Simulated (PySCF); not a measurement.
## Magnetic susceptibility: SMILES CC1=C(Br)[C@H]1F, C$_{4}$H$_{4}$BrF

Geometry:
```json
{"atom": "C1", "x (Å)": "-1.504", "y (Å)": "0.273", "z (Å)": "-0.123"}
{"atom": "C2", "x (Å)": "-0.051", "y (Å)": "0.114", "z (Å)": "-0.071"}
{"atom": "C3", "x (Å)": "1.170", "y (Å)": "0.591", "z (Å)": "-0.051"}
{"atom": "Br4", "x (Å)": "2.333", "y (Å)": "2.028", "z (Å)": "-0.118"}
{"atom": "C5", "x (Å)": "1.060", "y (Å)": "-0.878", "z (Å)": "0.085"}
{"atom": "F6", "x (Å)": "1.261", "y (Å)": "-1.443", "z (Å)": "1.328"}
{"atom": "H7", "x (Å)": "-1.913", "y (Å)": "-0.315", "z (Å)": "-0.945"}
{"atom": "H8", "x (Å)": "-1.768", "y (Å)": "1.320", "z (Å)": "-0.259"}
{"atom": "H9", "x (Å)": "-1.946", "y (Å)": "-0.093", "z (Å)": "0.804"}
{"atom": "H10", "x (Å)": "1.367", "y (Å)": "-1.593", "z (Å)": "-0.671"}
```

Theory: GIAO X3LYP/STO-3G magnetisability, rotational g tensor and spin-rotation constants, non-relativistic, gas phase (PySCF 2.14.0). Geometry: GFN2-xTB.

The calculation is non-relativistic, which matters for the atoms heavier than Zn.

Question: What are the magnetisability and the molar susceptibility?

Answer: Isotropic -1164 × 10⁻³⁰ J/T², or -70.1 × 10⁻⁶ cm³/mol; principal values -1339, -1096, -1057 × 10⁻³⁰ J/T², anisotropy 264 × 10⁻³⁰ J/T² (root of half the summed squared differences of the principal values). The susceptibility is in cgs units.

Question: Split it along the inertial axes a, b, c into diamagnetic and paramagnetic parts about the centre of mass, with the quadrupole moment.

Answer: 
| axis | χ (10⁻⁶ cm³/mol) | diamagnetic (10⁻⁶ cm³/mol) | paramagnetic (10⁻⁶ cm³/mol) | summed x² of all electrons (Å²) | quadrupole Θ (D Å) |
| --- | --- | --- | --- | --- | --- |
| a | -65.5 | -397.5 | 332.0 | 206.2 | +0.83 |
| b | -66.7 | -943.8 | 877.2 | 77.4 | -0.66 |
| c | -78.1 | -1203.2 | 1125.1 | 16.3 | -0.17 |

Anisotropies 2χaa − χbb − χcc = +13.6 and 2χbb − χaa − χcc = +10.3 × 10⁻⁶ cm³/mol. Θ is traceless in Buckingham's convention.

Question: And the rotational g tensor?

Answer: 
| axis | rotational constant (GHz) | g | nuclear part | electronic part |
| --- | --- | --- | --- | --- |
| a | 3.7483 | -0.0161 | 0.5685 | -0.5846 |
| b | 1.2420 | -0.0042 | 0.5077 | -0.5118 |
| c | 0.9727 | +0.0018 | 0.5160 | -0.5141 |

Asymmetric top; isotopes 79Br, 12C, 19F, 1H; no vibrational averaging.

Cost: the PySCF run behind this (10 atoms in its input) took 6.1 s of wall time on one thread of Intel Xeon Platinum 8488C, with a peak memory of 0.5 GiB. The host was shared, so the time is rough.
